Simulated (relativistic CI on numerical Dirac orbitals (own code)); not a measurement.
Sg61+: sensitivity of the levels to the model

Base calculation: Dirac-Coulomb-Breit CI, orbitals from a KLI potential per configuration, model QED, unscaled Slater integrals.

CI space (outside the closed core [Ar] 3d10): 4s2.4p6.4d9, 4s2.4p6.4d8.4f, 4s2.4p5.4d10, 4s2.4p5.4d9.4f, 4s.4p6.4d10, 4s.4p6.4d9.4f, 4s2.4p6.4d8.5s, 4s2.4p6.4d7.4f.5s, 4s2.4p6.4d8.5p, 4s2.4p5.4d9.5s, 4s2.4p6.4d8.5f, 4s2.4p6.4d7.5s.5p, 4p6.4d10.4f, 4s2.4p5.4d9.5d, 4s2.4p6.4d8.6p, 4p6.4d10.5p, 4p6.4d9.4f2, 4p6.4d8.4f3, 4p5.4d10.4f2, 4p5.4d9.4f3, 4p6.4d8.4f2.5s, 4s2.4p6.4d7.5s2, 4s2.4p6.4d6.4f.5s2, 4s2.4p5.4d7.4f.5s2, 4s.4p6.4d7.4f.5s2, 4p6.4d10.5s, 4p5.4d10.4f.5s. Double excitations out of closed p, d and f shells are left out; levels of such configurations are missing from the list, as are those of other unlisted configurations, and high levels can miss mixing partners. These lack a partner that the ground configuration has and come out too high: 4s2.4p6.4d8.5p, 4s2.4p5.4d9.5s, 4s2.4p6.4d8.5f, 4s2.4p5.4d9.5d, 4s2.4p6.4d8.6p.

Variants: (1) one mean potential for all configurations. Shifts of the energy above 4s2.4p6.4d9 2D_5/2, in eV, for the lowest level and the first level of each name with at least 55 % of one term (blank where a level changes its place among those of its configuration and J or its character, or is not in the variant):

```tsv
Level	Base	Δ(1)
4s2.4p6.4d9 2D_5/2	0.000	0.000
4s2.4p6.4d9 2D_3/2	114.534	+0.006
4s2.4p6.4d8.4f 4I°_15/2	384.463	-0.288
4s2.4p6.4d8.4f 4H°_13/2	388.441	-0.288
4s2.4p5.4d10 2P°_3/2	432.314	-0.260
4s2.4p6.4d8.4f 4F°_3/2	457.151	-0.292
4s2.4p6.4d8.4f 4I°_11/2	464.892	-0.292
4s2.4p6.4d8.4f 2K°_13/2	468.720	-0.291
4s2.4p6.4d8.4f 2I°_11/2	483.206	-0.289
4s2.4p6.4d8.4f 4I°_13/2	498.971	-0.299
4s2.4p6.4d8.4f 2K°_15/2	503.186	-0.298
```

At this charge energies of transitions that change n are usually good to better than 1 %, and those within a shell (Δn = 0) to a few per cent.

Ionisation energy from the two ground configurations alone: base 4178.21 eV. The NIST ASD value (theoretical) is 4178 eV.

LS names give the leading component of a level, which can be under half, so a name can repeat, a term be missing and a line seem to break the LS rules.

Timing: of two timed runs behind this, the shorter took 4.3 s of wall time and the longer 4.7 s, on one thread of AMD EPYC 9R45 (Zen 5). The hosts were shared, so the times are rough.
